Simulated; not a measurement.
The numbers below are computed, except where a source is named.
All-electron atom: F I in [He] 2s2 2p5 (the NIST ground configuration).

Code: a radial shooting solver on a logarithmic mesh with Libxc functionals. Model: Dirac Kohn-Sham, XLYP, spin-unpolarised, spherical densities, finite nucleus; open shells fill j = l - 1/2 first; Fermi nuclear charge, rms radius 2.8976 fm.

Energy parts (eV):
part                     energy
total                 -2718.346
kinetic                2717.075
electron-nucleus      -6505.471
Hartree                1352.247
exchange-correlation   -282.197

Orbitals (lengths in bohr, moments of r in powers of bohr; r(max) is where P^2 peaks):
orbital,occ.,eigenvalue (eV),r(max),small-component weight
1s1/2,2,-664.6325,0.1143,9.90e-04
2s1/2,2,-29.8356,0.7625,1.12e-04
2p1/2,2,-11.2105,0.7012,9.02e-05
2p3/2,3,-11.1461,0.7026,8.99e-05

The highest occupied level is 2p3/2 at -11.146 eV. The density falls to 0.001 e/bohr^3 at r = 3.14 bohr. Summed over all electrons, <r^2> = 10.81 bohr^2, which gives a Langevin (diamagnetic) susceptibility term of -8.56 x 10^-6 cm^3/mol. The electron density at the nucleus is 466.4 e/bohr^3.

Cost: the run behind this needed 0.09 s (wall time) on one thread (processor not recorded).
